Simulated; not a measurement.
Reactions of C2H7AlOSn (`C=C[O][AlH][SnH3]`).

Calculated with an electronic-structure code (gas phase, PBE0-D4/def2-TZVP geometries, no zero-point term in ΔE). CBS: MP2 limit from def2 TZ/QZ plus the TZ coupled-cluster correction, frozen cores. This one scheme is used for every species, atoms too. No spin–orbit coupling; open shells (•) take unrestricted orbitals. Spin–orbit coupling would lower the free atoms: a little for Al, C, O; strongly for Sn. Elements past krypton have def2 core potentials. Bonds to Ge, I, Sn are less sure, by a few kJ/mol each and by 10 to 20 or more in all where they break to atoms, as the def2 sets lack core-valence functions. Scalar relativity is left out up to krypton. One conformer a species, not always the lowest.

```
                                                                           reaction  HF/CBS(def2) (kJ/mol)  CCSD(T)/CBS(def2) (kJ/mol)
                            `C=C[O][AlH][SnH3]` + HI → `[SnH3][I]` + `C=C[O][AlH2]`                    -90                         -69
      `C=C[O][AlH][SnH3]` + `[OH][GeH2][F]` → `C=C[O][AlH][F]` + `[OH][GeH2][SnH3]`                    -99                        -107
                               `C=C[O][AlH][SnH3]` + H₂ → `C=C[O][AlH2]` + `[SnH4]`                     -2                          32
                            `C=C[O][AlH][SnH3]` + H–F → `C=C[O][AlH][F]` + `[SnH4]`                   -166                        -135
                          `C=C[O][AlH][SnH3]` + H₂O → `[OH][SnH3]` + `C=C[O][AlH2]`                     15                          36
           `C=C[O][AlH][SnH3]` + `OC(F)(F)F` → `FC(F)(F)[O][SnH3]` + `C=C[O][AlH2]`                    -10                           5
`C=C[O][AlH][SnH3]` + `[CH3][AlH][CH3]` → `[CH3][Al]([CH3])[SnH3]` + `C=C[O][AlH2]`                     -1                          -4
                                 `C=C[O][AlH][SnH3]` → Al• + 2 C• + 7 H• + O• + Sn•                   2920                        4028
                      `C=C[O][AlH][SnH3]` + `BNCC` → `[CH3][AlH][SnH3]` + `BNCOC=C`                    166                         159
                                       `C=C[O][AlH][SnH3]` → `C=[C](O)[SnH2][AlH2]`                    190                         137
```

Largest T1 diagnostic: 0.018, for Al•.

Wall-clock times of runs on species here (2 to 14 atoms): PBE0-D4/def2-TZVP relaxation (20 runs), 0.15 to 47 s each on 2 to 4 threads, plus one NVIDIA H100 GPU for 2 of the runs; PBE0-D4/def2-TZVP vibrational analysis (16 runs), 0.15 s to 2.9 min each on 2 to 4 threads. They ran on various AMD EPYC, Arm Neoverse and Intel Xeon processors (where recorded). Some hosts and some GPUs were shared, and the program was a development build.
